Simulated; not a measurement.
Results of a calculation; reference values are marked as such.
Ionisation ladder of lawrencium, from Lr XXIII to Lr XLIV. Each ion is in the ground configuration listed by NIST, and IE = E(next ion) - E(this ion). Level of theory: scalar-relativistic Kohn-Sham, PBE, spin-polarised, spherical densities, finite nucleus; open shells are filled with parallel spins first (spin-orbit coupling, left out, can overturn this in heavy ions); Fermi nuclear charge, rms radius 5.95 fm (estimated from 0.836 A^(1/3) + 0.57 fm) (a radial shooting solver on a logarithmic mesh with Libxc functionals).

species              configuration  IE, Delta-SCF (eV)  <r> HOMO (bohr)  IE, NIST (eV)    kind  error (eV)
Lr XXIII                  [Hg] 5f1              509.82            0.726            510  theory        -0.2
Lr XXIV     [Xe] 4f14 5d10 5f1 6s1              535.71            0.721            540  theory        -4.3
Lr XXV          [Xe] 4f14 5d10 5f1              551.88            0.715            560  theory        -8.1
Lr XXVI             [Xe] 4f14 5d10              755.36            0.640            745  theory       +10.4
Lr XXVII             [Xe] 4f14 5d9              789.86            0.635            779  theory       +10.9
Lr XXVIII            [Xe] 4f14 5d8              824.62            0.630            814  theory       +10.6
Lr XXIX              [Xe] 4f14 5d7              859.58            0.625            852  theory        +7.6
Lr XXX               [Xe] 4f14 5d6              894.70            0.620            888  theory        +6.7
Lr XXXI              [Xe] 4f14 5d5              939.91            0.616            922  theory       +17.9
Lr XXXII             [Xe] 4f14 5d4              976.44            0.611            985  theory        -8.6
Lr XXXIII            [Xe] 4f14 5d3              1013.2            0.607           1020  theory        -6.8
Lr XXXIV             [Xe] 4f14 5d2              1050.1            0.602           1061  theory       -10.9
Lr XXXV              [Xe] 4f14 5d1              1087.2            0.598           1098  theory       -10.8
Lr XXXVI                 [Xe] 4f14              1312.9            0.555           1280  theory       +32.9
Lr XXXVII   [Kr] 4d10 4f14 5s2 5p5              1352.7            0.552           1320  theory       +32.7
Lr XXXVIII  [Kr] 4d10 4f14 5s2 5p4              1392.4            0.549           1360  theory       +32.4
Lr XXXIX    [Kr] 4d10 4f14 5s2 5p3              1441.9            0.546           1410  theory       +31.9
Lr XL       [Kr] 4d10 4f14 5s2 5p2              1482.6            0.543           1570  theory       -87.4
Lr XLI      [Kr] 4d10 4f14 5s2 5p1              1523.3            0.540           1620  theory       -96.7
Lr XLII         [Kr] 4d10 4f14 5s2              1780.9            0.492           1760  theory       +20.9
Lr XLIII        [Kr] 4d10 4f14 5s1              1829.4            0.490           1810  theory       +19.4
Lr XLIV             [Kr] 4d10 4f14              2179.4            0.276           2010  theory      +169.4

Reference values: NIST Atomic Spectra Database (exp. = measured, semi-emp. = semi-empirical, theory = theoretical value adopted there). The ionisation energy per charge of the ion left behind rises most, in proportion, at Lr XXVI ([Xe] 4f14 5d10), from 22.075 to 29.052 eV. Open shells are spherical and high-spin; term and fine-structure splittings are not resolved. Spin-orbit splitting is averaged out at the scalar-relativistic level.

Timing: 23 timed runs behind this took 0.23 to 0.33 s of wall time each (median 0.3 s), on one thread (processor not recorded).
